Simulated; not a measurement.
Geometry (Å), basis def2-QZVPPD:
```xyz
3

Ca     0.00000     0.00000    -0.64727
O      0.00000     0.00000     1.33221
H      0.00000     0.00000     2.28763
```

Output of a run of the program:

```
Functional definition: HF
integrals: 0.50 GiB planned
1038 factors; integrals over basis functions are off by at most 1.4e-3 eV
mean field: 0.50 GiB planned
mean field evaluation 1: about -20470.2724 eV, gradient 1.4e1 eV
mean field evaluation 2: about -20470.2773 eV, gradient 1.4e1 eV
mean field evaluation 4: about -20470.9835 eV, gradient 2.2e0 eV
mean field evaluation 8: about -20471.0123 eV, gradient 8.6e-4 eV
mean field evaluation 16: about -20470.9800 eV, gradient 2.2e0 eV
mean field evaluation 32: about -20468.1980 eV, gradient 1.5e-3 eV
mean field evaluation 64: about -20468.1980 eV, gradient 5.5e-3 eV
mean field -20471.01233532 eV, -752.2958275725 hartree, gradient 3.8e-6 eV, S^2 0.000000; 1 other end points of the search recorded, 0 dependent functions left out; unrestricted orbitals would lower it
mean field evaluation 96: about -20471.1587 eV, gradient 8.9e-2 eV
determinant -20471.01233532 eV, -752.2958275725 hartree, with singles and doubles -20479.84873305 eV, -752.6205591997 hartree
determinant -20468.19800970 eV, -752.1924030137 hartree, with singles and doubles -20476.93015868 eV, -752.5133035695 hartree
10 core orbitals not correlated
reference -20471.01233532 eV, -752.2958275725 hartree; 5, 5 occupied and 154, 154 virtual orbitals, 1038 factors
second order -8.56340231 eV of doubles, -0.00000000 eV of singles
coupled cluster: 0.88 GiB planned
cycle   1  -8.67160104 eV  change   -6.5e-1 eV  update   3.9e-2
cycle   2  -8.71317318 eV  change   -4.2e-2 eV  update   1.2e-2
cycle   3  -8.71188232 eV  change    1.3e-3 eV  update   6.9e-3
cycle   4  -8.71362271 eV  change   -1.7e-3 eV  update   2.8e-3
cycle   5  -8.71481604 eV  change   -1.2e-3 eV  update   1.1e-3
cycle   6  -8.71471244 eV  change    1.0e-4 eV  update   4.4e-4
cycle   7  -8.71468037 eV  change    3.2e-5 eV  update   2.0e-4
cycle   8  -8.71471958 eV  change   -3.9e-5 eV  update   8.4e-5
cycle   9  -8.71471657 eV  change    3.0e-6 eV  update   3.3e-5
cycle  10  -8.71469675 eV  change    2.0e-5 eV  update   1.5e-5
cycle  11  -8.71469602 eV  change    7.3e-7 eV  update   6.3e-6
coupled cluster: 0.89 GiB planned
perturbative correction -0.34046860 eV, -0.0125119901 hartree
Total energy: -20480.06749994 eV, -752.6285987344 hartree
```

Q: Write an input that produces this run.

A: Several could match; the one computed here: 
Input:
```yaml
crystal:
  periodic: [false, false, false]
  atoms:
    - {symbol: Ca, position_ang: [-0.00000000, -0.00000000, -0.64726545]}
    - {symbol: O, position_ang: [0.00000000, 0.00000000, 1.33220972]}
    - {symbol: H, position_ang: [0.00000000, 0.00000000, 2.28763111]}
basis:
  gaussian:
    orbitals: def2-QZVPPD.json
total_charge: -1
magnetization: {spin_polarized: false}
correlation: {method: ccsd_t, electrons: outside_noble_gas}
```
A basis named .json is the Basis Set Exchange file of that set.
